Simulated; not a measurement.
Coupled-cluster diagnostics for AlMe2F (C2H6AlF).

Geometry of the singlet (PBE-D4/def2-SVP):

```xyz
10

Al    0.130   -0.598   -0.271
C     1.030   -0.160    1.410
H     0.291   -0.022    2.229
H     1.587    0.798    1.329
H     1.745   -0.945    1.730
C    -1.120    0.567   -1.224
H    -0.601    1.476   -1.598
H    -1.931    0.923   -0.553
H    -1.590    0.067   -2.095
F     0.460   -2.106   -0.957
```

Correlated methods freeze 8 core orbitals.

(1) Estimate the CCSD(T) correlation energy, the shares of MP2 and (T), T1 and the reference's ⟨S²⟩ for: charge 0, singlet, own geometry in def2-TZVPP; and the rough time on 4 threads of Arm Neoverse V2 on a shared host.

Answers

(1) 
| state | basis | correlation (eV) | MP2 share (%) | (T) share (%) | T1 | ⟨S²⟩ (pure) | wall time |
| --- | --- | --- | --- | --- | --- | --- | --- |
| charge 0, singlet, own geometry | def2-TZVPP | -20.389 | 92.2 | 3.2 | 0.011 | 0.00 (0.00) | 55 s |
Customary marks for T1 are 0.02 (closed shells), 0.045 (open shells) and about 0.05 (3d metals). T1 stays under 0.02 throughout.
